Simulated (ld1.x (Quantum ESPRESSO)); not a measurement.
## Ni (Z = 28) PAW: all-electron and pseudo phase curves

```
Element                 : Ni (Z = 28)
Generator               : ld1.x (Quantum ESPRESSO) 7.5
Type                    : PAW
Functional              : LDA (PZ)
Relativity              : scalar-relativistic
Frozen core             : [Ne]
Valence charge          : 18
Reference configuration : 3s2 3p6 3d8.5 4s1.5 4p0
Partial waves           : 3s (bound): rcut 1.00, rcutus 1.10 bohr; 4s (bound): rcut 1.00, rcutus 1.10 bohr; 3p (bound): rcut 1.10, rcutus 1.25 bohr; 4p (bound, empty): rcut 1.10, rcutus 1.25 bohr; 3d (bound): rcut 1.10, rcutus 1.50 bohr; 3d channel at 3.2 Ry: rcut 1.10, rcutus 1.50 bohr
Local potential         : all-electron potential smoothed inside 0.95 bohr (lloc = -1)
Core correction         : a·sin(br)/r model core inside 0.55 bohr
Augmentation charge     : PSQ, inside the norm-conserving radii
```

The phase is arctan(r·u′/u) with u = r·R(r), unwrapped; energies in Ry, scanned from -10 to 5 Ry. A pole is an energy at which the radial function vanishes at the test radius. The pseudo phase is shifted by a multiple of π to meet the all-electron one at the reference energy, and phase errors are pseudo minus all-electron; the curves can meet again beyond the range given. Levels narrower than the energy grid can be missing from the lists of poles.

```tsv
channel	radius (bohr)	reference energy (Ry)	poles, all-electron	poles, pseudo	unbroken range about the reference energy with phases within 0.05 rad	phase error 1 Ry above the reference energy (rad)
s	1.65	-0.39	-7.72	-7.72	the whole range	+0.000
p	1.65	-0.08	-4.72	-9.88, -4.72	-9.6 to 2.7	-0.001
d	1.65	-0.50	0.25	0.25	the whole range	-0.001
```

The ghost test of this file was not conclusive. Its overlap operator is not positive definite in a basis up to 400 Ry (lowest eigenvalue p -1.00), so the file is unfit for use: the generalised eigenproblem breaks down once the basis is large enough, and its test numbers describe a broken file.

Phases in the d channel:

```
E (Ry)  all-electron  pseudo
-10.00         1.382   1.381
 -9.76         1.379   1.379
 -9.52         1.377   1.376
 -9.28         1.375   1.374
 -9.04         1.372   1.371
 -8.80         1.369   1.369
 -8.56         1.367   1.366
 -8.32         1.364   1.363
 -8.08         1.361   1.360
 -7.84         1.357   1.357
 -7.60         1.354   1.353
 -7.36         1.351   1.350
 -7.12         1.347   1.346
 -6.88         1.343   1.342
 -6.64         1.339   1.338
 -6.40         1.335   1.333
 -6.16         1.330   1.329
 -5.92         1.325   1.324
 -5.68         1.320   1.319
 -5.44         1.314   1.313
 -5.20         1.308   1.307
 -4.96         1.301   1.300
 -4.72         1.294   1.293
 -4.48         1.286   1.285
 -4.24         1.277   1.276
 -4.00         1.268   1.266
 -3.76         1.257   1.255
 -3.52         1.244   1.243
 -3.28         1.230   1.229
 -3.04         1.214   1.212
 -2.80         1.194   1.192
 -2.56         1.170   1.169
 -2.32         1.140   1.139
 -2.08         1.101   1.100
 -1.84         1.048   1.046
 -1.60         0.970   0.968
 -1.36         0.845   0.843
 -1.12         0.614   0.612
 -0.88         0.140   0.138
 -0.64        -0.598  -0.598
 -0.40        -1.115  -1.115
 -0.16        -1.369  -1.370
  0.08        -1.507  -1.507
  0.32        -1.593  -1.594
  0.56        -1.654  -1.655
  0.80        -1.701  -1.702
  1.04        -1.740  -1.741
  1.28        -1.774  -1.775
  1.52        -1.806  -1.806
  1.76        -1.836  -1.837
  2.00        -1.866  -1.867
  2.24        -1.898  -1.898
  2.48        -1.931  -1.931
  2.72        -1.967  -1.967
  2.96        -2.007  -2.007
  3.20        -2.053  -2.053
  3.44        -2.106  -2.106
  3.68        -2.169  -2.169
  3.92        -2.245  -2.246
  4.16        -2.339  -2.341
  4.40        -2.456  -2.461
  4.64        -2.602  -2.611
  4.88        -2.783  -2.798
```

Run time: the calculation behind this needed 3.6 s on one thread (processor not recorded).
